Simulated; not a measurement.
These are the eigenvalues of the occupied orbitals of an atom or ion with whole-number occupations (Ry). All-electron calculation, Dirac Kohn-Sham, PBEsol, spin-unpolarised, spherical densities, finite nucleus; Fermi nuclear charge, rms radius of each element as measured or else 0.836 A^(1/3) + 0.57 fm. Program: a radial shooting solver on a logarithmic mesh with Libxc functionals.

1s1/2: -14058.57
2s1/2: -2855.512
2p1/2: -2785.161
2p3/2: -1988.816
3s1/2: -764.2741
3p1/2: -729.0413
3p3/2: -536.6379
3d3/2: -480.5099
3d5/2: -447.6128
4s1/2: -217.6638
4p1/2: -200.2776
4p3/2: -145.5065
4d3/2: -118.2411
4d5/2: -109.3913
4f5/2: -73.59828
4f7/2: -70.99626
5s1/2: -56.04154
5p1/2: -48.24497
5p3/2: -32.56595
5d3/2: -21.15910
5d5/2: -18.94005
6s1/2: -9.88732
6p1/2: -7.08623
5f5/2: -5.51767
5f7/2: -5.05322
6p3/2: -3.85980
6d3/2: -0.74949
7s1/2: -0.68877
6d5/2: -0.51544

Which element is it, and in what charge state? The configuration may be excited. Open shells, if any, fill j = l - 1/2 first.

Answer. Z = 112, copernicium, charge 0: Cn in [Rn] 5f14 6d10 7s2. The list shows which subshells hold electrons but not how many an open one holds; the 1s level, -7029.3 hartree, gives Z - s = 118.6 by -(Z - s)^2/2, which with screening and relativity narrows Z to a few neighbours, and the depths of the outer levels then fix element, charge and occupations together.

The calculation behind this took 0.3 s (wall time) on one thread (processor not recorded).
